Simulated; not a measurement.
Problem. Coherent X-ray form factor from a spherical all-electron density. Method: scalar-relativistic Kohn-Sham, exchange-only LDA, spin-polarised, spherical densities, point nucleus; computed with a radial shooting solver on a logarithmic mesh with Libxc functionals.

sin(theta)/lambda (1/angstrom)  f0 (electrons)
0.05                                    97.801
0.1                                     94.637
0.15                                    90.339
0.2                                     85.548
0.25                                    80.655
0.3                                     75.910
0.4                                     67.400
0.5                                     60.386
0.6                                     54.629
0.8                                     45.733
1                                       39.157
1.25                                    32.906
1.5                                     27.880
2                                       20.252

The species is in the configuration that NIST lists as its ground one. Which atom or ion scatters so?

Solution. The fermium ion Fm+, [Rn] 5f12 7s1. Extrapolating in s^2 from the first two rows gives f0(0) = 98.9, near the electron count 99; among species with that count, the fall with angle is slower the higher Z, and the table is that of Z = 100; from so few rows the species is fixed only to a neighbour or two.

Cost: the run behind this took 0.41 s of wall time on one thread (processor not recorded).
